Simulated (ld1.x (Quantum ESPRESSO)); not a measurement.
# actinium (Ac): PAW pseudisation with PBEsol, scalar-relativistic reference atom.

| Property | Result |
| --- | --- |
| Element | Ac (Z = 89) |
| Generator | ld1.x (Quantum ESPRESSO) 7.5 |
| Type | PAW |
| Functional | PBEsol |
| Relativity | scalar-relativistic |
| Frozen core | [Xe] 4f14 5d10 |
| Valence charge | 11 |
| Reference configuration | 5f0 6s2 6p6 6d1 7s1.75 7p0.25 |
| Partial waves | 6s (bound): rcut 2.50, rcutus 2.65 bohr; 7s (bound): rcut 2.50, rcutus 2.65 bohr; 6p (bound): rcut 2.55, rcutus 3.20 bohr; 7p (bound): rcut 2.55, rcutus 3.20 bohr; 6d (bound): rcut 3.55, rcutus 4.55 bohr; 6d channel at 3.1 Ry: rcut 3.55, rcutus 4.55 bohr; 5f (bound, empty): rcut 1.85, rcutus 2.05 bohr; 5f channel at 0.4 Ry: rcut 1.85, rcutus 2.05 bohr |
| Local potential | all-electron potential smoothed inside 4.02 bohr (lloc = -1) |
| Core correction | Bessel-smoothed model core, default radius (core density twice the valence density) |
| Augmentation charge | BESSEL, radius 1.95 bohr |

Poles of the logarithmic derivatives, all-electron (AE) and pseudo (PS). s: poles at 0.1, 2.5 (AE) and 0.1, 2.4 (PS) Ry. p: poles at -1.5, 0.7, 3.3 (AE) and -1.5, 0.7, 3.1 (PS) Ry. d: poles at -0.0, 1.8, 4.7 (AE) and -0.0, 2.0, 4.9 (PS) Ry. f: poles at 0.0, 1.3, 3.6 (AE) and 0.0, 1.3, 3.8 (PS) Ry. Test radius 4.98 bohr.

- Cutoffs needed: 10 Ry and 15 Ry (the cutoffs (Ry, on a coarse ladder) from which the occupation-weighted sum of valence levels, in a spherical-Bessel basis at the reference potential, stays within 10 and 1 mRy of its value at 400 Ry) The cutoffs count occupied waves only; the empty 5f level needs 30 Ry at the loose tolerance.
- Ghost test: no extra level below or beside the all-electron valence levels (s, p, d, f tested) (spherical-Bessel basis up to 400 Ry, 20 bohr box)
- Configuration tests: test run stopped at test 5 of 7 (negative rho), 1 before it not solved; not counted: 5f0 6s1 6p6 6d1 7s2 7p0 (solver errors, printed error -532 eV)
- Lowest eigenvalue of the overlap operator: 0.09 (p channel)

Run time: the calculation behind this took 3.9 s of wall time on one thread (processor not recorded).
